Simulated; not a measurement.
Values are calculated unless marked as measured or tabulated.
Problem. Isoelectronic series with 4 electrons, all held in the configuration [He] 2s2, which need not be the ground one along the series. Level of theory: scalar-relativistic Kohn-Sham, r2SCAN, spin-polarised, spherical densities, finite nucleus; meta-GGA in the generalised Kohn-Sham scheme; Fermi nuclear charge, rms radius of each element as measured or else 0.836 A^(1/3) + 0.57 fm (a radial shooting solver on a logarithmic mesh with Libxc functionals). Total energies (hartree) and mean radii <r> (bohr):

ion    E (hartree)       2s       1s
Er64+   -6089.7532  0.08259  0.02028
Yb66+   -6487.2812  0.07970  0.01958
Hf68+   -6900.7085  0.07696  0.01891
W70+    -7330.5408  0.07435  0.01827
Os72+   -7777.2860  0.07186  0.01766
Pt74+   -8241.5835  0.06949  0.01708
Pb78+   -9225.2858  0.06505  0.01599
Po80+   -9746.0965  0.06296  0.01548

Estimate the row of Hg76+.

Solution. E (hartree) -8724.0130; 2s 0.06722; 1s 0.01652.

Run times: 9 timed runs behind this needed 0.04 s of wall time each, on one thread (processor not recorded).
